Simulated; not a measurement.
Results of a calculation; reference values are marked as such.
Q: Ionisation of the radium ion Ra+, [Rn] 7s1, to [Rn] as the strength of local exchange is varied. Level of theory: scalar-relativistic Kohn-Sham, Slater X-alpha exchange (alpha = 2/3 is LDA exchange), no correlation, spin-unpolarised, spherical densities, finite nucleus; Fermi nuclear charge, rms radius 5.7211 fm (a radial shooting solver on a logarithmic mesh with Libxc functionals).

| alpha | E(Ra+) (hartree) | exchange (hartree) | IE (eV) | -e of the level emptied (eV) | <r> of it (bohr) |
|---|---|---|---|---|---|
| 0.667 | -24940.9755 | -414.2109 | 9.502 | 7.100 (7s) | 4.355 |
| 0.721 | -24974.7730 | -448.3463 | 9.777 | 7.371 (7s) | 4.292 |
| 0.83 | -25043.1322 | -517.5230 | 10.342 | 7.932 (7s) | 4.170 |
| 0.873 | -25070.1505 | -544.9137 | 10.569 | 8.158 (7s) | 4.124 |
| 0.938 | -25111.0468 | -586.4263 | 10.917 | 8.506 (7s) | 4.058 |
| 0.944 | -25114.8251 | -590.2648 | 10.949 | 8.539 (7s) | 4.051 |
| 0.965 | -25128.0538 | -603.7082 | 11.063 | 8.653 (7s) | 4.030 |
| ? | -24885.3714 | -358.1470 | 9.058 | 6.664 (7s) | 4.465 |

Which alpha was used in the last row?

A: alpha = 0.578. NIST Atomic Spectra Database: 10.147 eV (measured). The Delta-SCF value meets it near alpha = 0.79. Spin polarisation and multiplet splitting are left out, so open shells lie too high by an amount that depends on their filling.

Beside tabulated values, note that spin-unpolarised runs miss the spin-polarisation part of the exchange energy of open shells, and scalar-relativistic runs lack spin-orbit coupling.

Run times: 16 timed runs behind this needed 0.18 to 0.21 s of wall time each (median 0.2 s), on one thread (processor not recorded).
